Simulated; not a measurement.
cis-MoCpCl(PEt3)(CO)2 (C₁₃H₂₀ClMoO₂P), relaxed as a singlet with RKS PBE-D4/def2-SVP, starting from the GFN2-xTB geometry. Force threshold 0.03 eV/Å.

In the def2 sets Mo takes a core potential; there is no spin–orbit coupling.

Start:

Cartesian coordinates in Å:
```
C 1.272 1.038 2.147
C 0.175 1.730 2.693
C 0.171 3.042 2.177
C 1.286 3.173 1.309
C 1.967 1.924 1.290
C -1.493 -1.286 -1.479
C -1.834 -0.296 -2.583
C 1.376 -1.057 -1.289
C 1.718 -2.512 -1.586
C -0.115 -2.039 0.893
C -1.127 -2.002 2.029
C 0.432 1.889 -1.471
C -1.325 2.728 -0.665
Cl -2.354 0.644 0.911
Mo -0.102 1.640 0.359
O 0.706 2.105 -2.574
O -2.018 3.396 -1.293
P -0.175 -0.676 -0.352
H 1.626 0.066 2.466
H -0.491 1.357 3.461
H -0.467 3.848 2.515
H 1.667 4.102 0.903
H 2.946 1.753 0.860
H -1.146 -2.234 -1.904
H -2.377 -1.478 -0.864
H -0.955 -0.047 -3.176
H -2.585 -0.719 -3.247
H -2.234 0.623 -2.153
H 2.191 -0.599 -0.717
H 1.294 -0.499 -2.226
H 1.944 -3.064 -0.677
H 0.907 -3.017 -2.106
H 2.598 -2.551 -2.226
H -0.242 -2.967 0.324
H 0.902 -2.029 1.303
H -2.143 -2.013 1.647
H -0.986 -2.869 2.673
H -1.008 -1.103 2.630
```

```tsv
step	energy (eV)	largest force component (eV/Å)	SCF passes
1	-41523.1790	2.110	27
2	-41523.6943	0.495	30
3	-41523.7591	0.307	24
4	-41523.7788	0.312	23
5	-41523.7873	0.186	24
6	-41523.7919	0.064	24
7	-41523.7937	0.055	24
8	-41523.7951	0.034	24
9	-41523.7958	0.041	24
10	-41523.7962	0.027	25
```

Force components are those of the run's own axes.

End:

Cartesian coordinates in Å:
```
C 1.146 1.093 2.328
C 0.057 1.871 2.813
C 0.088 3.152 2.180
C 1.228 3.181 1.301
C 1.877 1.898 1.383
C -1.513 -1.280 -1.424
C -1.745 -0.402 -2.653
C 1.422 -1.118 -1.384
C 1.608 -2.559 -1.862
C 0.025 -2.048 0.941
C -0.986 -2.019 2.084
C 0.621 1.875 -1.336
C -1.377 2.879 -0.545
Cl -2.460 0.765 1.020
Mo -0.189 1.647 0.415
O 1.114 2.069 -2.388
O -2.053 3.652 -1.103
P -0.094 -0.725 -0.370
H 1.398 0.073 2.641
H -0.723 1.523 3.500
H -0.617 3.973 2.359
H 1.570 4.042 0.715
H 2.803 1.611 0.871
H -1.331 -2.342 -1.698
H -2.394 -1.245 -0.753
H -0.869 -0.385 -3.334
H -2.613 -0.774 -3.234
H -1.960 0.642 -2.349
H 2.281 -0.788 -0.760
H 1.403 -0.420 -2.245
H 1.725 -3.274 -1.023
H 0.756 -2.903 -2.484
H 2.519 -2.639 -2.489
H -0.024 -3.020 0.404
H 1.063 -1.967 1.332
H -2.024 -2.150 1.721
H -0.766 -2.834 2.804
H -0.967 -1.054 2.624
```

By distances, no bond broke or formed. The bond that changes most is Mo15–P18, from 2.42 to 2.50 Å (atoms count from 1).

No frequencies were taken in this run, so the end may be a saddle point.

It took 40 s on 2 threads of AMD EPYC 7R13 on a shared host and a share (18 GiB) of an NVIDIA H100 80GB HBM3, peak host memory 1.1 GiB.
